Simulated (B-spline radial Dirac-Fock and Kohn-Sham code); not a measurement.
## Dipole and non-dipole photoemission parameters of Rf⁴⁺ 4p3/2

System: Rf⁴⁺, configuration 1s2 2s2 2p6 3s2 3p6 3d10 4s2 4p6 4d10 4f14 5s2 5p6 5d10 5f14 6s2 6p6 (predicted ground configuration); threshold 1596.0 eV (orbital energy of the model). Method: Dirac-Hartree-Slater photoionisation with a Latter tail; cross sections with all multipoles, angular parameters from the dipole term and its interference with E2. Computed with an atomic code on a B-spline grid.

For linearly polarised light dσ/dΩ = σ/(4π) [1 + β P₂(cos θ) + (δ + γ cos²θ) sin θ cos φ], with θ from the polarisation vector and φ the angle between the beam and the projection of the electron momentum on the plane normal to the polarisation.

```
hν (eV)  σ (kb)      β       γ       δ
   2320    71.5  0.752   0.418   0.076
   3900       ?      ?       ?       ?
   5140    20.0  1.473   0.067  -0.003
 5414.7    18.2  1.498   0.038  -0.002
   9160    6.56  1.677  -0.025   0.022
   9850    5.63  1.694   0.007   0.026
  10600    4.82  1.709   0.050   0.030
```

**Question.** Give the values at 3900 eV.

**Answer.** σ = 32.4 kb, β = 1.311, γ = 0.252, δ = -0.001.
